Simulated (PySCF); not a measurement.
PySCF input for C3H8Si2, SMILES C1(C[SiH2][SiH2]1)=C, PBE/def2-TZVP. Geometry optimised at B3LYP-D3(BJ)/def2-SVP. This is a generated structure with no PubChem entry under its InChIKey; it may be hypothetical.

```python
import numpy as np
from pyscf import gto, scf, dft, lo
from pyscf.data import radii
from pyscf.prop.polarizability import rks as pol

mol = gto.M(
    atom='''
    C    -1.54147064    1.72048354    0.42708927
    C    -0.67720226    0.83550456   -0.08551148
    C     0.81209026    1.07642220   -0.33177520
    Si    1.43349489   -0.65524011    0.25457558
    Si   -0.82149985   -1.05652181   -0.27241378
    H    -2.57836995    1.45036492    0.65039119
    H    -1.24468145    2.75294951    0.65090698
    H     1.21706827    1.98084937    0.15040946
    H     1.01622662    1.15138513   -1.41645480
    H     1.72533834   -0.67743746    1.71747189
    H     2.58271234   -1.24343681   -0.49440593
    H    -1.79760729   -1.75071999    0.61628968
    H    -1.04912175   -1.49374974   -1.68368944
    ''',
    basis='def2-TZVP',
    charge=0,
    spin=0,
    max_memory=1600,
    verbose=4,
)
mf = dft.RKS(mol, xc='pbe').density_fit(auxbasis='def2-universal-jkfit')
mf.grids.level = 3
mf.conv_tol = 1e-10
mf.max_cycle = 100
mf.kernel()
mf.analyze()

# [left out here: the lines that compute and print the populations, bond orders and multipoles]
```

Output:

```
PySCF version 2.14.0

[INPUT] verbose = 4
[INPUT] num. atoms = 13
[INPUT] num. electrons = 54
[INPUT] charge = 0
[INPUT] spin (= nelec alpha-beta = 2S) = 0
[INPUT] symmetry False subgroup None
[INPUT] Mole.unit = angstrom
[INPUT] Symbol           X                Y                Z      unit          X                Y                Z       unit  Magmom
[INPUT]  1 C     -1.541470640000   1.720483540000   0.427089270000 AA   -2.912957338658   3.251242692422   0.807081751040 Bohr   0.0
[INPUT]  2 C     -0.677202260000   0.835504560000  -0.085511480000 AA   -1.279726802337   1.578874794225  -0.161593277706 Bohr   0.0
[INPUT]  3 C      0.812090260000   1.076422200000  -0.331775200000 AA    1.534628179827   2.034143152402  -0.626964262923 Bohr   0.0
[INPUT]  4 Si     1.433494890000  -0.655240110000   0.254575580000 AA    2.708912743064  -1.238224353730   0.481078124202 Bohr   0.0
[INPUT]  5 Si    -0.821499850000  -1.056521810000  -0.272413780000 AA   -1.552409727871  -1.996536865530  -0.514787436758 Bohr   0.0
[INPUT]  6 H     -2.578369950000   1.450364920000   0.650391190000 AA   -4.872413053309   2.740792479477   1.229061222930 Bohr   0.0
[INPUT]  7 H     -1.244681450000   2.752949510000   0.650906980000 AA   -2.352107052827   5.202320608656   1.230035924768 Bohr   0.0
[INPUT]  8 H      1.217068270000   1.980849370000   0.150409460000 AA    2.299925705198   3.743262803317   0.284232685944 Bohr   0.0
[INPUT]  9 H      1.016226620000   1.151385130000  -1.416454800000 AA    1.920389992292   2.175802559597  -2.676711639826 Bohr   0.0
[INPUT] 10 H      1.725338340000  -0.677437460000   1.717471890000 AA    3.260416934812  -1.280171265921   3.245551498739 Bohr   0.0
[INPUT] 11 H      2.582712340000  -1.243436810000  -0.494405930000 AA    4.880618981135  -2.349755024103  -0.934291802061 Bohr   0.0
[INPUT] 12 H     -1.797607290000  -1.750719990000   0.616289680000 AA   -3.396985457622  -3.308381301901   1.164618708596 Bohr   0.0
[INPUT] 13 H     -1.049121750000  -1.493749740000  -1.683689440000 AA   -1.982552778824  -2.822777907240  -3.181711920422 Bohr   0.0

nuclear repulsion = 268.098054249527
number of shells = 91
number of NR pGTOs = 328
number of NR cGTOs = 215
basis = def2-TZVP
ecp = {}


[settings echo left out]
init E= -697.77500300875
  HOMO = -0.28249609659152  LUMO = -0.120217350651338  gap/eV = 4.41583
cycle= 1 E= -697.585400142497  delta_E= 0.19  |g|= 0.529  |ddm|= 2.73
  HOMO = -0.131130095507427  LUMO = -0.0198002017445319  gap/eV = 3.02944
cycle= 2 E= -697.38486117214  delta_E= 0.201  |g|= 0.964  |ddm|= 1.57
  HOMO = -0.22933591811582  LUMO = -0.0638580116355669  gap/eV = 4.50288
cycle= 3 E= -697.655787362786  delta_E= -0.271  |g|= 0.139  |ddm|= 1.28
  HOMO = -0.230127589922579  LUMO = -0.0610880354553061  gap/eV = 4.59980
cycle= 4 E= -697.658543931806  delta_E= -0.00276  |g|= 0.103  |ddm|= 0.162
  HOMO = -0.228074351133904  LUMO = -0.0603619463595848  gap/eV = 4.56369
cycle= 5 E= -697.661261847355  delta_E= -0.00272  |g|= 0.0235  |ddm|= 0.0818
  HOMO = -0.228928476611417  LUMO = -0.0607601912006288  gap/eV = 4.57609
cycle= 6 E= -697.661447658353  delta_E= -0.000186  |g|= 0.00647  |ddm|= 0.0278
  HOMO = -0.228795252426688  LUMO = -0.0607110601042642  gap/eV = 4.57380
cycle= 7 E= -697.661458341447  delta_E= -1.07e-05  |g|= 0.0016  |ddm|= 0.00568
  HOMO = -0.228856447613675  LUMO = -0.060747155518964  gap/eV = 4.57449
cycle= 8 E= -697.661459047724  delta_E= -7.06e-07  |g|= 0.000362  |ddm|= 0.00172
  HOMO = -0.22882116282953  LUMO = -0.0607115411671586  gap/eV = 4.57450
cycle= 9 E= -697.661459082006  delta_E= -3.43e-08  |g|= 0.00011  |ddm|= 0.000492
  HOMO = -0.228831382045394  LUMO = -0.0607232168643357  gap/eV = 4.57446
cycle= 10 E= -697.66145908611  delta_E= -4.1e-09  |g|= 1.5e-05  |ddm|= 0.000133
  HOMO = -0.228831793295156  LUMO = -0.0607233425560025  gap/eV = 4.57446
cycle= 11 E= -697.661459086172  delta_E= -6.21e-11  |g|= 4.55e-06  |ddm|= 2.13e-05
  HOMO = -0.228831307557178  LUMO = -0.060722957900726  gap/eV = 4.57446
Extra cycle  E= -697.661459086165  delta_E= 6.71e-12  |g|= 6.01e-06  |ddm|= 1.23e-05
converged SCF energy = -697.661459086165
**** SCF Summaries ****
Total Energy =                        -697.661459086164882
Nuclear Repulsion Energy =             268.098054249526967
One-electron Energy =                -1494.812127435506227
Two-electron Energy =                  529.052614099814377
Two-electron Coulomb Energy =          589.635656032556767
DFT Exchange-Correlation Energy =      -60.583041932742418
HOMO-LUMO gap [eV] =                     4.574461195686838
**** MO energy ****
MO #1   energy= -65.3963399454212  occ= 2
MO #2   energy= -65.3949469243095  occ= 2
MO #3   energy= -9.89609409343849  occ= 2
MO #4   energy= -9.88972440828994  occ= 2
MO #5   energy= -9.88398379376661  occ= 2
MO #6   energy= -5.04458630479147  occ= 2
MO #7   energy= -5.04348128259685  occ= 2
MO #8   energy= -3.45485605977067  occ= 2
MO #9   energy= -3.45410816938642  occ= 2
[...]
pop of  1 C 4f-1          0.00035
pop of  1 C 4f+0          0.00041
pop of  1 C 4f+1          0.00027
pop of  1 C 4f+2          0.00014
pop of  1 C 4f+3          0.00030
pop of  2 C 1s            1.99985
pop of  2 C 2s            1.06628
pop of  2 C 3s            0.00159
pop of  2 C 4s            0.00178
pop of  2 C 5s            0.00015
pop of  2 C 2px           1.04840
pop of  2 C 2py           1.15968
pop of  2 C 2pz           1.13019
pop of  2 C 3px           0.00180
pop of  2 C 3py           0.00230
pop of  2 C 3pz           0.00158
pop of  2 C 4px           0.00066
pop of  2 C 4py           0.00040
pop of  2 C 4pz           0.00032
pop of  2 C 3dxy          0.00077
pop of  2 C 3dyz          0.00066
pop of  2 C 3dz^2         0.00119
pop of  2 C 3dxz          0.00067
pop of  2 C 3dx2-y2       0.00086
pop of  2 C 4dxy          0.00026
pop of  2 C 4dyz          0.00038
pop of  2 C 4dz^2         0.00034
pop of  2 C 4dxz          0.00007
pop of  2 C 4dx2-y2       0.00030
pop of  2 C 4f-3          0.00008
pop of  2 C 4f-2          0.00004
pop of  2 C 4f-1          0.00007
pop of  2 C 4f+0          0.00077
pop of  2 C 4f+1          0.00016
pop of  2 C 4f+2          0.00012
pop of  2 C 4f+3          0.00052
pop of  3 Si 1s           1.99998
pop of  3 Si 2s           1.99956
pop of  3 Si 3s           1.12989
pop of  3 Si 4s           0.00276
pop of  3 Si 5s           0.00028
pop of  3 Si 2px          1.99978
pop of  3 Si 2py          1.99978
pop of  3 Si 2pz          1.99978
pop of  3 Si 3px          0.87940
pop of  3 Si 3py          0.75758
pop of  3 Si 3pz          0.85863
pop of  3 Si 4px          0.00638
pop of  3 Si 4py          0.00463
pop of  3 Si 4pz          0.00659
pop of  3 Si 5px          0.00019
pop of  3 Si 5py          0.00053
pop of  3 Si 5pz          0.00040
pop of  3 Si 6px          0.00006
pop of  3 Si 6py          0.00009
pop of  3 Si 6pz          0.00008
pop of  3 Si 3dxy         0.00622
pop of  3 Si 3dyz         0.00259
pop of  3 Si 3dz^2        0.00666
pop of  3 Si 3dxz         0.00352
pop of  3 Si 3dx2-y2      0.00501
pop of  3 Si 4dxy         0.00105
pop of  3 Si 4dyz         0.00057
pop of  3 Si 4dz^2        0.00196
pop of  3 Si 4dxz         0.00159
pop of  3 Si 4dx2-y2      0.00124
pop of  3 Si 4f-3         0.00058
pop of  3 Si 4f-2         0.00018
pop of  3 Si 4f-1         0.00006
pop of  3 Si 4f+0         0.00083
pop of  3 Si 4f+1         0.00045
pop of  3 Si 4f+2         0.00024
pop of  3 Si 4f+3         0.00012
pop of  4 Si 1s           1.99998
pop of  4 Si 2s           1.99956
pop of  4 Si 3s           1.12854
pop of  4 Si 4s           0.00300
pop of  4 Si 5s           0.00028
pop of  4 Si 2px          1.99978
pop of  4 Si 2py          1.99978
pop of  4 Si 2pz          1.99978
pop of  4 Si 3px          0.89662
pop of  4 Si 3py          0.74260
pop of  4 Si 3pz          0.87588
pop of  4 Si 4px          0.00562
pop of  4 Si 4py          0.00590
pop of  4 Si 4pz          0.00679
pop of  4 Si 5px          0.00021
pop of  4 Si 5py          0.00075
pop of  4 Si 5pz          0.00037
pop of  4 Si 6px          0.00005
pop of  4 Si 6py          0.00010
pop of  4 Si 6pz          0.00007
pop of  4 Si 3dxy         0.00318
pop of  4 Si 3dyz         0.00538
pop of  4 Si 3dz^2        0.00639
pop of  4 Si 3dxz         0.00303
pop of  4 Si 3dx2-y2      0.00758
pop of  4 Si 4dxy         0.00116
pop of  4 Si 4dyz         0.00126
pop of  4 Si 4dz^2        0.00127
pop of  4 Si 4dxz         0.00154
pop of  4 Si 4dx2-y2      0.00122
pop of  4 Si 4f-3         0.00035
pop of  4 Si 4f-2         0.00025
pop of  4 Si 4f-1         0.00060
pop of  4 Si 4f+0         0.00057
pop of  4 Si 4f+1         0.00034
pop of  4 Si 4f+2         0.00012
pop of  4 Si 4f+3         0.00024
pop of  5 H 1s            0.87037
pop of  5 H 2s            0.00456
pop of  5 H 3s            0.00262
pop of  5 H 2px           0.00064
pop of  5 H 2py           0.00010
pop of  5 H 2pz           0.00027
pop of  6 H 1s            0.87479
pop of  6 H 2s            0.00468
pop of  6 H 3s            0.00261
pop of  6 H 2px           0.00011
pop of  6 H 2py           0.00062
pop of  6 H 2pz           0.00025
pop of  7 H 1s            0.86867
pop of  7 H 2s            0.00364
pop of  7 H 3s            0.00252
pop of  7 H 2px           0.00018
pop of  7 H 2py           0.00038
pop of  7 H 2pz           0.00018
pop of  8 H 1s            0.85900
pop of  8 H 2s            0.00369
pop of  8 H 3s            0.00251
pop of  8 H 2px           0.00019
pop of  8 H 2py           0.00017
pop of  8 H 2pz           0.00055
pop of  9 H 1s            1.05760
pop of  9 H 2s            0.00320
pop of  9 H 3s            0.00041
pop of  9 H 2px           0.00012
pop of  9 H 2py           0.00004
pop of  9 H 2pz           0.00280
pop of  10 H 1s           1.06162
pop of  10 H 2s           0.00327
pop of  10 H 3s           0.00051
pop of  10 H 2px          0.00174
pop of  10 H 2py          0.00046
pop of  10 H 2pz          0.00081
pop of  11 H 1s           1.05610
pop of  11 H 2s           0.00330
pop of  11 H 3s           0.00048
pop of  11 H 2px          0.00126
pop of  11 H 2py          0.00061
pop of  11 H 2pz          0.00110
pop of  12 H 1s           1.05921
pop of  12 H 2s           0.00324
pop of  12 H 3s           0.00068
pop of  12 H 2px          0.00009
pop of  12 H 2py          0.00025
pop of  12 H 2pz          0.00273
 [note: PySCF takes these on meta-Lowdin orbitals]
 ** Mulliken atomic charges  **
charge of    0C =     -0.26103
charge of    1C =     -0.17239
charge of    2C =     -0.42224
charge of    3Si =      0.32076
charge of    4Si =      0.29986
charge of    5H =      0.12143
charge of    6H =      0.11693
charge of    7H =      0.12442
charge of    8H =      0.13388
charge of    9H =     -0.06418
charge of   10H =     -0.06840
charge of   11H =     -0.06286
charge of   12H =     -0.06620
Dipole moment(X, Y, Z, Debye):  0.18446,  0.44041, -0.06060
Mulliken charges [-0.3105  0.0139 -0.2699  0.0841  0.0693  0.1238  0.1098  0.1155  0.1238
 -0.0121 -0.0166 -0.014  -0.017 ] spin [0. 0. 0. 0. 0. 0. 0. 0. 0. 0. 0. 0. 0.]
lowdin charges [-0.2041 -0.3117 -0.3436  0.1976  0.2243  0.1254  0.1232  0.1345  0.1541
 -0.022  -0.0305 -0.0258 -0.0213] spin [0. 0. 0. 0. 0. 0. 0. 0. 0. 0. 0. 0. 0.]
meta_lowdin charges [-0.261  -0.1724 -0.4222  0.3208  0.2999  0.1214  0.1169  0.1244  0.1339
 -0.0642 -0.0684 -0.0629 -0.0662] spin [0. 0. 0. 0. 0. 0. 0. 0. 0. 0. 0. 0. 0.]
IAO charges [-0.3171 -0.2244 -0.5242  0.4199  0.4022  0.15    0.1448  0.1526  0.1618
 -0.0899 -0.0946 -0.0885 -0.0926] spin [0. 0. 0. 0. 0. 0. 0. 0. 0. 0. 0. 0. 0.]
bond order C1-C2: Mayer 1.840, Wiberg (Lowdin) 2.093
bond order C1-C3: Mayer 0.033, Wiberg (Lowdin) 0.217
bond order C2-C3: Mayer 0.952, Wiberg (Lowdin) 1.202
bond order C2-Si4: Mayer 0.031, Wiberg (Lowdin) 0.307
bond order C3-Si4: Mayer 0.973, Wiberg (Lowdin) 1.091
bond order C1-Si5: Mayer 0.072, Wiberg (Lowdin) 0.223
bond order C2-Si5: Mayer 0.981, Wiberg (Lowdin) 1.040
bond order C3-Si5: Mayer 0.017, Wiberg (Lowdin) 0.268
bond order Si4-Si5: Mayer 0.973, Wiberg (Lowdin) 1.062
bond order C1-H6: Mayer 0.951, Wiberg (Lowdin) 0.887
bond order C2-H6: Mayer -0.000, Wiberg (Lowdin) 0.118
bond order C1-H7: Mayer 0.934, Wiberg (Lowdin) 0.882
bond order C2-H7: Mayer 0.015, Wiberg (Lowdin) 0.117
bond order C3-H8: Mayer 0.928, Wiberg (Lowdin) 0.861
bond order C3-H9: Mayer 0.911, Wiberg (Lowdin) 0.830
bond order Si4-H10: Mayer 0.929, Wiberg (Lowdin) 0.930
bond order Si4-H11: Mayer 0.927, Wiberg (Lowdin) 0.939
bond order Si5-H12: Mayer 0.927, Wiberg (Lowdin) 0.937
bond order Si5-H13: Mayer 0.913, Wiberg (Lowdin) 0.921
dipole / D [ 0.1845  0.4404 -0.0606] traceless quadrupole (Buckingham) / D A [[ 0.3992  0.9294 -1.5691]
 [ 0.9294  1.4233  0.6492]
 [-1.5691  0.6492 -1.8225]]
ESP charges [-0.5837  0.211  -0.3587  0.1657  0.0015  0.2139  0.2008  0.1371  0.1322
 -0.0412 -0.049  -0.0084 -0.0212]
Isotropic polarizability 95.604397565
Polarizability anisotropy 31.0265992161
```

The run converged.

Cost: around 100 core-seconds (rough).
